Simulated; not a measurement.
Relaxation of [CH3]+ (start shape: T-shaped). Method: r2SCAN0/def2-TZVP, restricted.

Input:
```yaml
crystal:
  periodic: [false, false, false]
  atoms:
    - { symbol: C, position_ang: [-0.2669, 0.0, 0.0] }
    - { symbol: H, position_ang: [-0.2669, 0.0, 1.0677] }
    - { symbol: H, position_ang: [-0.2669, 0.0, -1.0677] }
    - { symbol: H, position_ang: [0.8008, 0.0, 0.0] }
basis:
  gaussian: { orbitals: def2-TZVP }
hamiltonian:
  xc: r2scan0
total_charge: 1
magnetization:
  spin_polarized: false
relax:
  f_tol: 0.004
  max_steps: 150
  escape_saddle: false
```

Output:

```
[...]
integrals: 0.01 GiB planned
312 factors; their error is unknown
mean field: 0.08 GiB planned
mean field evaluation 1: about -1069.7579 eV, gradient 3.1e1 eV
mean field evaluation 2: about -1071.0292 eV, gradient 2.0e1 eV
mean field evaluation 4: about -1071.9385 eV, gradient 1.4e-1 eV
mean field evaluation 8: about -1071.9174 eV, gradient 2.1e-2 eV
mean field -1071.91741398 eV, -39.3922383919 hartree, gradient 1.5e-5 eV, S^2 0.000000; 0 other end points of the search recorded, 0 dependent functions left out
the calculation of the forces begins
reference -1071.91741958 eV, -39.3922385977 hartree; 4, 4 occupied and 45, 45 virtual orbitals, 312 factors
relax step   1: F+E_penalty+E_count = -1071.91741398 eV  Δ(F+E_penalty+E_count) = +0.000e0 eV  max|allowed force component| = 3.000e0 eV/Å  Δτ_max = 0.0000 Å  (23 SCF iters, accepted)
these checks for a lower state are left out or cut short: starts, cluster_reference, orbital_swaps, neighbouring_geometries, increment
integrals: 0.01 GiB planned
312 factors; their error is unknown
mean field: 0.08 GiB planned
mean field evaluation 16: about -1072.7698 eV, gradient 7.4e-2 eV
mean field -1072.74990783 eV, -39.4228319768 hartree, gradient 8.5e-6 eV, S^2 0.000000; 0 other end points of the search recorded, 0 dependent functions left out
the calculation of the forces begins
reference -1072.74991347 eV, -39.4228321840 hartree; 4, 4 occupied and 45, 45 virtual orbitals, 312 factors
relax step   2: F+E_penalty+E_count = -1072.74990783 eV  Δ(F+E_penalty+E_count) = -8.325e-1 eV  max|allowed force component| = 3.770e0 eV/Å  Δτ_max = 0.1163 Å  (26 SCF iters, accepted)
these checks for a lower state are left out or cut short: starts, cluster_reference, orbital_swaps, neighbouring_geometries, increment
integrals: 0.01 GiB planned
312 factors; their error is unknown
mean field: 0.08 GiB planned
mean field -1073.41401462 eV, -39.4472374512 hartree, gradient 5.7e-6 eV, S^2 0.000000; 0 other end points of the search recorded, 0 dependent functions left out
the calculation of the forces begins
reference -1073.41402034 eV, -39.4472376614 hartree; 4, 4 occupied and 45, 45 virtual orbitals, 312 factors
relax step   3: F+E_penalty+E_count = -1073.41401462 eV  Δ(F+E_penalty+E_count) = -6.641e-1 eV  max|allowed force component| = 2.218e0 eV/Å  Δτ_max = 0.1939 Å  (26 SCF iters, accepted)
these checks for a lower state are left out or cut short: starts, cluster_reference, orbital_swaps, neighbouring_geometries, increment
integrals: 0.01 GiB planned
312 factors; their error is unknown
mean field: 0.08 GiB planned
mean field evaluation 32: about -1073.6242 eV, gradient 1.1e-1 eV
mean field -1073.60419028 eV, -39.4542262779 hartree, gradient 2.5e-6 eV, S^2 0.000000; 0 other end points of the search recorded, 0 dependent functions left out
the calculation of the forces begins
reference -1073.60419582 eV, -39.4542264813 hartree; 4, 4 occupied and 45, 45 virtual orbitals, 312 factors
relax step   4: F+E_penalty+E_count = -1073.60419028 eV  Δ(F+E_penalty+E_count) = -1.902e-1 eV  max|allowed force component| = 1.283e0 eV/Å  Δτ_max = 0.1129 Å  (26 SCF iters, accepted)
these checks for a lower state are left out or cut short: starts, cluster_reference, orbital_swaps, neighbouring_geometries, increment
integrals: 0.01 GiB planned
312 factors; their error is unknown
mean field: 0.08 GiB planned
mean field -1073.64569253 eV, -39.4557514573 hartree, gradient 3.2e-6 eV, S^2 0.000000; 0 other end points of the search recorded, 0 dependent functions left out
the calculation of the forces begins
reference -1073.64569811 eV, -39.4557516625 hartree; 4, 4 occupied and 45, 45 virtual orbitals, 312 factors
relax step   5: F+E_penalty+E_count = -1073.64569253 eV  Δ(F+E_penalty+E_count) = -4.150e-2 eV  max|allowed force component| = 3.501e-2 eV/Å  Δτ_max = 0.0316 Å  (26 SCF iters, accepted)
these checks for a lower state are left out or cut short: starts, cluster_reference, orbital_swaps, neighbouring_geometries, increment
integrals: 0.01 GiB planned
312 factors; their error is unknown
mean field: 0.08 GiB planned
mean field -1073.64500701 eV, -39.4557262650 hartree, gradient 3.2e-6 eV, S^2 0.000000; 0 other end points of the search recorded, 0 dependent functions left out
the calculation of the forces begins
reference -1073.64501260 eV, -39.4557264703 hartree; 4, 4 occupied and 45, 45 virtual orbitals, 312 factors
relax step   6: F+E_penalty+E_count = -1073.64500701 eV  Δ(F+E_penalty+E_count) = +6.855e-4 eV  max|allowed force component| = 1.660e-1 eV/Å  Δτ_max = 0.0068 Å  (26 SCF iters, rejected (line search))
these checks for a lower state are left out or cut short: starts, cluster_reference, orbital_swaps, neighbouring_geometries, increment
integrals: 0.01 GiB planned
312 factors; their error is unknown
mean field: 0.08 GiB planned
mean field -1073.64575124 eV, -39.4557536150 hartree, gradient 3.2e-6 eV, S^2 0.000000; 0 other end points of the search recorded, 0 dependent functions left out
the calculation of the forces begins
reference -1073.64575683 eV, -39.4557538202 hartree; 4, 4 occupied and 45, 45 virtual orbitals, 312 factors
relax step   7: F+E_penalty+E_count = -1073.64575124 eV  Δ(F+E_penalty+E_count) = -5.871e-5 eV  max|allowed force component| = 4.210e-4 eV/Å  Δτ_max = 0.0011 Å  (26 SCF iters, accepted)
integrals: 0.01 GiB planned
312 factors; their error is unknown
mean field: 0.08 GiB planned
mean field evaluation 64: about -1073.6660 eV, gradient 1.2e-4 eV
mean field -1073.64575124 eV, -39.4557536150 hartree, gradient 3.2e-6 eV, S^2 0.000000; 1 other end points of the search recorded, 0 dependent functions left out
the calculation of the forces begins
reference -1073.64575683 eV, -39.4557538202 hartree; 4, 4 occupied and 45, 45 virtual orbitals, 312 factors
Total energy: -1073.64575683 eV, -39.4557538202 hartree
Atom 0 at     0.000026     0.000000    -0.000000 Å, force    -0.000096    -0.000000    -0.000000 eV/Å
Atom 1 at    -0.543740     0.000000     0.941829 Å, force    -0.000162     0.000000     0.000279 eV/Å
Atom 2 at    -0.543740     0.000000    -0.941829 Å, force    -0.000162     0.000000    -0.000279 eV/Å
Atom 3 at     1.087554    -0.000000     0.000000 Å, force     0.000421     0.000000    -0.000000 eV/Å
Dipole moment:    -0.000001     0.000000     0.000000 e Å
```

Vibrations at the relaxed geometry, end of the output:

```
integrals: 0.01 GiB planned
312 factors; their error is unknown
mean field: 0.08 GiB planned
mean field evaluation 64: about -1073.6658 eV, gradient 3.4e-1 eV
mean field -1073.64570537 eV, -39.4557519290 hartree, gradient 2.0e-6 eV, S^2 0.000000; 0 other end points of the search recorded, 0 dependent functions left out
the calculation of the forces begins
reference -1073.64571095 eV, -39.4557521343 hartree; 4, 4 occupied and 45, 45 virtual orbitals, 312 factors
Total energy: -1073.64575683 eV, -39.4557538202 hartree
Atom 0 at     0.000026     0.000000     0.000000 Å, force    -0.000038     0.000000     0.000066 eV/Å
Atom 1 at    -0.543740     0.000000     0.941829 Å, force    -0.000158    -0.000000     0.000274 eV/Å
Atom 2 at    -0.543740     0.000000    -0.941829 Å, force    -0.000179    -0.000000    -0.000330 eV/Å
Atom 3 at     1.087554    -0.000000     0.000000 Å, force     0.000375    -0.000000    -0.000010 eV/Å
Dipole moment:     0.000000    -0.000000    -0.000000 e Å
Vibrations: 1430.26 1430.30 1443.18 3077.81 3278.95 3278.96 cm⁻¹, zero-point energy 0.864136 eV
```

Outcome: the intended bonds are there, in a shape that is trigonal planar; minimum. Bonds are judged by distance (1.2 times the sum of covalent radii, 1.32 for bridging hydrogen, 1.5 where pieces are held stiffly; atoms across a flat four-ring of two O, N, S or halogen bridges, and doubly bridged s-block atoms, are not joined).
